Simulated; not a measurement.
All-electron atom: In XIII in [Ar] 3d10 4s2 4p5 4d1 5p1 (not the ground configuration). Method: Dirac Kohn-Sham, exchange-only B88, spin-unpolarised, spherical densities, finite nucleus; open shells fill j = l - 1/2 first; Fermi nuclear charge, rms radius 4.6156 fm; computed with a radial shooting solver on a logarithmic mesh with Libxc functionals.

Normalised radial functions P(r) = r R(r) (large component), r in bohr:

| r | 3d3/2 | 4d5/2 |
|---|---|---|
| 0.002624 | 0.0001 | 0.0000 |
| 0.003444 | 0.0002 | 0.0001 |
| 0.004485 | 0.0004 | 0.0001 |
| 0.005886 | 0.0009 | 0.0003 |
| 0.007726 | 0.0018 | 0.0007 |
| 0.01006 | 0.0037 | 0.0015 |
| 0.01321 | 0.0076 | 0.0032 |
| 0.01733 | 0.0155 | 0.0067 |
| 0.02257 | 0.0307 | 0.0135 |
| 0.02963 | 0.0607 | 0.0273 |
| 0.03889 | 0.1168 | 0.0533 |
| 0.05063 | 0.2129 | 0.0980 |
| 0.06646 | 0.3768 | 0.1742 |
| 0.08724 | 0.6268 | 0.2894 |
| 0.1136 | 0.9538 | 0.4351 |
| 0.1491 | 1.3370 | 0.5904 |
| 0.1957 | 1.6662 | 0.6810 |
| 0.2548 | 1.7999 | 0.6114 |
| 0.3345 | 1.6436 | 0.2972 |
| 0.4391 | 1.2180 | -0.2420 |
| 0.5763 | 0.6986 | -0.8262 |
| 0.7504 | 0.3003 | -1.1682 |
| 0.985 | 0.0841 | -1.0965 |
| 1.293 | 0.0138 | -0.6956 |
| 1.684 | 0.0012 | -0.2936 |
| 2.21 | 0.0000 | -0.0704 |
| 2.9 | 0.0000 | -0.0083 |
| 3.777 | 0.0000 | -0.0004 |
| 4.957 | 0.0000 | 0.0000 |

3d3/2: eigenvalue -704.45 eV, 0 radial nodes, <r> = 0.319 bohr, 90 % of the charge inside 0.503 bohr. 4d5/2 (empty): eigenvalue -243.11 eV, 1 radial node at r = 0.392 bohr, <r> = 0.894 bohr, 90 % of the charge inside 1.31 bohr.

The run behind this needed 0.14 s (wall time) on one thread (processor not recorded).
